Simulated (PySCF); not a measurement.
CH₅FGeO. Atoms are numbered in the order given.

```xyz
9

Ge     0.5531     0.0620    -0.3031
F      0.8606     0.8667     1.2113
O     -0.8868    -0.9282    -0.0966
C     -2.1413    -0.3433     0.1408
H      1.7062    -0.9012    -0.5724
H      0.2948     1.1858    -1.3184
H     -2.2092     0.0896     1.1544
H     -2.3823     0.4537    -0.5887
H     -2.9109    -1.1250     0.0503
```
Charge 0, spin multiplicity 1.

Geometry optimised at PBE0-D3(BJ)/def2-SVP. One conformer was computed; it need not be the lowest.

The numbers are results of PBE/def2-TZVP (PySCF), not measurements.

Atomic charges (e):

```json
[
 {"atom": "Ge1", "meta-Löwdin": "0.97", "Mulliken": "0.54", "IAO": "1.08", "Löwdin": "0.35"},
 {"atom": "F2", "meta-Löwdin": "-0.49", "Mulliken": "-0.35", "IAO": "-0.51", "Löwdin": "-0.14"},
 {"atom": "O3", "meta-Löwdin": "-0.55", "Mulliken": "-0.34", "IAO": "-0.57", "Löwdin": "-0.01"},
 {"atom": "C4", "meta-Löwdin": "-0.14", "Mulliken": "-0.21", "IAO": "-0.22", "Löwdin": "-0.40"},
 {"atom": "H5", "meta-Löwdin": "-0.05", "Mulliken": "0.01", "IAO": "-0.08", "Löwdin": "-0.05"},
 {"atom": "H6", "meta-Löwdin": "-0.07", "Mulliken": "-0.01", "IAO": "-0.11", "Löwdin": "-0.06"},
 {"atom": "H7", "meta-Löwdin": "0.11", "Mulliken": "0.13", "IAO": "0.14", "Löwdin": "0.11"},
 {"atom": "H8", "meta-Löwdin": "0.10", "Mulliken": "0.10", "IAO": "0.12", "Löwdin": "0.10"},
 {"atom": "H9", "meta-Löwdin": "0.13", "Mulliken": "0.13", "IAO": "0.16", "Löwdin": "0.11"}
]
```
